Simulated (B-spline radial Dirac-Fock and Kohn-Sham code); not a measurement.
**Ionisation of each subshell: Fr³¹⁺**

System: francium as Fr³¹⁺, [Kr] 4d10 4f10; nuclear rms radius 5.6951 fm (A = 223).

The computed values come from a B-spline atomic structure program: Dirac-Fock energy differences between relaxed states, corrected for Breit and QED terms. The model has no electron correlation. Energies are counted from the vacuum level.

All terms are in eV, carry their sign (relaxation lowers the binding energy) and add up to the binding energy; ⟨r⟩ is the mean radius of the orbital in the initial state.

| subshell | −ε (Koopmans) | relaxation | Breit | self-energy | vacuum polarisation | binding energy | ⟨r⟩ (bohr) |
| --- | --- | --- | --- | --- | --- | --- | --- |
| K | 102853.7 | -80.82 | -395.16 | -273.25 | 63.06 | 102167.5 | 0.015 |
| L1 | 19793.9 | -41.74 | -48.02 | -43.10 | 9.49 | 19670.6 | 0.061 |
| L2 | 19061.3 | -46.99 | -79.23 | -2.72 | 0.89 | 18933.2 | 0.050 |
| L3 | 16146.6 | -42.07 | -44.32 | -3.86 | -0.29 | 16056.1 | 0.060 |
| M1 | 5698.5 | -17.56 | -9.67 | -10.18 | 2.21 | 5663.3 | 0.159 |
| M2 | 5368.6 | -18.84 | -16.12 | -0.92 | 0.23 | 5332.9 | 0.150 |
| M3 | 4696.4 | -16.47 | -8.55 | -1.04 | -0.08 | 4670.2 | 0.167 |
| M4 | 4170.0 | -19.50 | -7.33 | 0.62 | -0.09 | 4143.7 | 0.145 |
| M5 | 4031.0 | -18.67 | -4.94 | 0.26 | -0.09 | 4007.5 | 0.150 |
| N1 | 2110.6 | -3.70 | -2.57 | -2.81 | 0.61 | 2102.2 | 0.343 |
| N2 | 1962.8 | -3.83 | -4.17 | -0.25 | 0.07 | 1954.6 | 0.341 |
| N3 | 1780.4 | -3.04 | -2.10 | -0.28 | -0.02 | 1774.9 | 0.371 |
| N4 | 1540.9 | -3.28 | -1.60 | 0.15 | -0.02 | 1536.2 | 0.367 |
| N5 | 1505.6 | -3.02 | -1.00 | 0.06 | -0.02 | 1501.6 | 0.376 |
| N6,7 | 1199.1 | -3.53 | -0.20 | 0.10 | -0.01 | 1195.4 | 0.361 |

For the deepest level, K (1s), the Breit terms make up -0.387 % of the binding energy, QED -0.206 % and orbital relaxation -0.079 %.

Going to the tabulated ground configuration of the next ion removes an electron from N6,7 (4f), computed at 1195.4 eV. NIST lists 1180 ± 60 eV as the ionisation energy of this species (theoretical), -15.44 eV from the computed value, within the stated uncertainty.
